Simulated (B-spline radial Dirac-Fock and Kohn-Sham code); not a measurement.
# Photoelectron lines of Db⁴⁺ at 82.9 eV

System: Db⁴⁺, configuration 1s2 2s2 2p6 3s2 3p6 3d10 4s2 4p6 4d10 4f14 5s2 5p6 5d10 5f14 6s2 6p6 6d1 (predicted ground configuration).

The computed values come from a radial B-spline solver: independent-particle photoionisation in a Dirac-Hartree-Slater potential with a Latter tail, all multipoles, thresholds from Dirac-Fock ΔSCF. The asymmetry parameter β is from the dipole term alone. Kinetic energies are from the vacuum level. Open shells are spread statistically over j, without multiplet splitting.

The last column is dσ/dΩ = σ/(4π) · [1 − (β/2) P₂(cos θ)] at θ = 0° from the beam of unpolarised light.

| subshell | electrons | binding (eV) | kinetic (eV) | σ (kb) | β | dσ/dΩ (kb/sr) |
| --- | --- | --- | --- | --- | --- | --- |
| 5f5/2 | 6 | 71.79 | 11.11 | 6580 | 0.75 | 328 |
| 5f7/2 | 8 | 68.54 | 14.36 | ? | ? | ? |
| 6p3/2 | 4 | 77.22 | 5.68 | 789 | 1.53 | 14.8 |
| 6d3/2 | 0.4 | 43.58 | 39.32 | 87.8 | 1.32 | 2.38 |
| 6d5/2 | 0.6 | 42.20 | 40.70 | 103 | 1.79 | 0.876 |

Problem. What are σ and β for 5f7/2?

Solution. σ = 10600 kb, the largest of all subshells and 58 % of the total, and β = 0.57, which gives dσ/dΩ = 602 kb/sr.

At such low photon energies correlation between channels can change these cross sections by tens of per cent.

Run: 8.7 s of CPU time on 1 thread of Intel(R) Xeon(R) 6975P-C (shared host), peak memory 0.51 GiB.
